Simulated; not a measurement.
Species: Rf I. Configuration: [Rn] 5f14 7s1 7p3 (not the ground configuration).

All-electron calculation, scalar-relativistic Kohn-Sham, PBE, spin-polarised, spherical densities, point nucleus; open shells are filled with parallel spins first (spin-orbit coupling, left out, can overturn this in heavy ions). Program: a radial shooting solver on a logarithmic mesh with Libxc functionals.

Energy parts (eV):
total: -1048304.46
kinetic: 1322768.34
electron-nucleus: -2736121.33
Hartree: 381191.58
exchange-correlation: -16143.06

Orbitals (lengths in bohr, moments of r in powers of bohr; <r^-3> diverges for s and p1/2):
\begin{tabular}{lrrrrrr}
orbital & occ. & eigenvalue (eV) & <r^-3> & <r^4> & <r> & <r^2> \\ \hline
1s up & 1 & -158324.2 & - & 9.732e-08 & 0.01119 & 0.0001797 \\
1s down & 1 & -158324.2 & - & 9.732e-08 & 0.01119 & 0.0001797 \\
2s up & 1 & -31117.58 & - & 0.00001247 & 0.04696 & 0.002643 \\
2s down & 1 & -31117.56 & - & 0.00001247 & 0.04696 & 0.002643 \\
2p up & 3 & -24415.79 & 81830 & 0.00001338 & 0.04577 & 0.002577 \\
2p down & 3 & -24415.78 & 81830 & 0.00001338 & 0.04577 & 0.002577 \\
3s up & 1 & -8157.254 & - & 0.0004404 & 0.1218 & 0.01705 \\
3s down & 1 & -8157.242 & - & 0.0004404 & 0.1218 & 0.01705 \\
3p up & 3 & -6349.528 & 20860 & 0.0005950 & 0.1295 & 0.01950 \\
3p down & 3 & -6349.515 & 20860 & 0.0005950 & 0.1295 & 0.01950 \\
3d up & 5 & -5095.765 & 2028 & 0.0004699 & 0.1187 & 0.01646 \\
3d down & 5 & -5095.752 & 2028 & 0.0004699 & 0.1187 & 0.01646 \\
4s up & 1 & -2228.515 & - & 0.008409 & 0.2609 & 0.07683 \\
4s down & 1 & -2228.494 & - & 0.008409 & 0.2609 & 0.07683 \\
4p up & 3 & -1642.629 & 5845 & 0.01275 & 0.2876 & 0.09386 \\
4p down & 3 & -1642.606 & 5845 & 0.01275 & 0.2876 & 0.09386 \\
4d up & 5 & -1164.718 & 529.7 & 0.01556 & 0.2969 & 0.1013 \\
4d down & 5 & -1164.693 & 529.7 & 0.01556 & 0.2969 & 0.1013 \\
4f up & 7 & -694.1038 & 123.3 & 0.01512 & 0.2851 & 0.09407 \\
4f down & 7 & -694.0803 & 123.3 & 0.01512 & 0.2851 & 0.09407 \\
5s up & 1 & -533.5168 & - & 0.1313 & 0.5242 & 0.3072 \\
5s down & 1 & -533.4783 & - & 0.1313 & 0.5242 & 0.3072 \\
5p up & 3 & -343.7248 & 1560 & 0.2312 & 0.5999 & 0.4039 \\
5p down & 3 & -343.6892 & 1560 & 0.2311 & 0.5999 & 0.4038 \\
5d up & 5 & -176.8206 & 120.2 & 0.4321 & 0.6884 & 0.5378 \\
5d down & 5 & -176.7687 & 120.3 & 0.4317 & 0.6882 & 0.5376 \\
5f up & 7 & -24.8865 & 16.37 & 2.202 & 0.9372 & 1.055 \\
5f down & 7 & -24.7612 & 16.43 & 2.141 & 0.9347 & 1.047 \\
6s up & 1 & -85.2059 & - & 2.970 & 1.136 & 1.441 \\
6s down & 1 & -85.0243 & - & 2.955 & 1.135 & 1.438 \\
6p up & 3 & -40.5849 & 245.9 & 8.232 & 1.443 & 2.342 \\
6p down & 3 & -40.2832 & 247.8 & 8.014 & 1.437 & 2.319 \\
7s up & 1 & -10.2594 & - & 149.3 & 2.993 & 10.03 \\
7s down & 0 & -8.4876 & - & 117.9 & 2.842 & 9.006 \\
7p up & 3 & -3.9145 & 22.56 & 597.3 & 4.178 & 19.67 \\
\end{tabular}

The highest occupied level is 7p up at -3.914 eV. The configuration is held as typed, so some empty levels lie below it. Spin moment in Bohr magnetons: 4. The density falls to 0.001 e/bohr^3 at r = 5.63 bohr.

The run behind this took 0.52 s of wall time on one thread (processor not recorded).
